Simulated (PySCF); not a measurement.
# SiGeBPH6O3

The system: SiGeBPH6O3, a germylene (divalent Ge1, bonded to 1 O + 1 P); neutral, singlet. The structure, one conformer, was relaxed in the gas phase by PBE0-D3(BJ)/def2-SVP. No frequency run checks that it is a minimum.

SMILES: OB(O)[O][Ge][PH][SiH3]

| atom | x (Å) | y (Å) | z (Å) |
| --- | --- | --- | --- |
| Ge1 | -1.211 | -0.662 | -1.599 |
| O2 | -1.761 | 0.294 | -0.165 |
| B3 | -1.174 | 0.823 | 0.943 |
| O4 | 0.189 | 0.924 | 1.007 |
| O5 | -1.918 | 1.268 | 1.997 |
| P6 | 0.293 | -2.278 | -0.555 |
| Si7 | 1.694 | -0.677 | -1.283 |
| H8 | 0.482 | 1.322 | 1.833 |
| H9 | -2.858 | 1.143 | 1.833 |
| H10 | 0.216 | -1.663 | 0.733 |
| H11 | 2.486 | -1.156 | -2.455 |
| H12 | 0.826 | 0.449 | -1.868 |
| H13 | 2.568 | -0.086 | -0.237 |

Shieldings: GIAO PBE0/pcSseg-1. Shifts are against computed references at the same level: H TMS (σ 31.27 ppm), Si TMS (σ 352.0 ppm). Core levels by delta-SCF with SCAN, pcX-2 on the ionised atom and pcseg-1 elsewhere, spin-free X2C (2p3/2 is the spin-free 2p value less a third of a first-order spin-orbit splitting); from the vacuum level, for chosen atoms.

Question: Give the shieldings and core levels atom by atom.

Answer: 
```
      atoms          bonded to  σ (ppm)  δ (ppm)  core level (eV)
        Ge1          1 O + 1 P    998.2        -                -
         O2         1 B + 1 Ge    137.9        -        1s 537.43
         B3                3 O     83.7        -        1s 197.96
         O4          1 B + 1 H    246.4        -        1s 539.08
         O5          1 B + 1 H    243.4        -        1s 539.04
         P6  1 Ge + 1 Si + 1 H    581.5        -     2p3/2 135.29
        Si7          1 P + 3 H    463.4   -111.5                -
         H8                1 O    28.59     2.68                -
         H9                1 O    28.29     2.98                -
        H10                1 P    29.68     1.58                -
H11 H12 H13               1 Si    27.74     3.53                -
```

Values are those of this one static structure, with the three H of a rotating XH3 group averaged; atoms that internal rotation interchanges would show their mean in an NMR spectrum.

Question: Which of O2, O4, O5 holds its core electrons tightest, and by how much against the loosest?

Answer: O4 (bonded to 1 B + 1 H), by 1.66 eV over O2 (bonded to 1 B + 1 Ge).

Question: By CAM-B3LYP/def2-SVPD (TDDFT singlets, Tamm-Dancoff triplets, ionisation by delta-SCF), where does absorption start, and what does vertical ionisation take?

Answer: The lowest singlet lies at 3.36 eV (f 0.006), the strongest of the first 6 at 5.75 eV (f 0.183), the lowest triplet at 2.62 eV; vertical ionisation takes 8.38 eV.

Shieldings and excitations lack spin-orbit coupling, which matters at and next to atoms heavier than Zn.

The 3 runs behind this took 4.2 min in all, one thread each of Arm Neoverse V2 on a shared host, launched as `OMP_NUM_THREADS=1 python cluster_run.py task.json out`.
